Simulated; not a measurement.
Results of a calculation; reference values are marked as such.
Coherent X-ray form factor from a spherical all-electron density. Level of theory: scalar-relativistic Kohn-Sham, PBE, spin-polarised, spherical densities, finite nucleus; Fermi nuclear charge, rms radius of each element as measured or else 0.836 A^(1/3) + 0.57 fm (a radial shooting solver on a logarithmic mesh with Libxc functionals).

sin(theta)/lambda (1/angstrom),f0 (electrons)
0.05,70.844
0.1,70.382
0.15,69.623
0.2,68.588
0.25,67.302
0.3,65.795
0.4,62.256
0.5,58.258
0.6,54.076
0.8,46.014
1,39.117
1.25,32.332
1.5,27.104
2,19.744

The species is in the configuration that NIST lists as its ground one. Which atom or ion scatters so?

Answer. The einsteinium ion Es28+, [Xe] 4f14 5d3. Extrapolating in s^2 from the first two rows gives f0(0) = 71.0, near the electron count 71; among species with that count, the fall with angle is slower the higher Z, and the table is that of Z = 99; from so few rows the species is fixed only to a neighbour or two.

Timing: the run behind this took 0.29 s of wall time on one thread (processor not recorded).
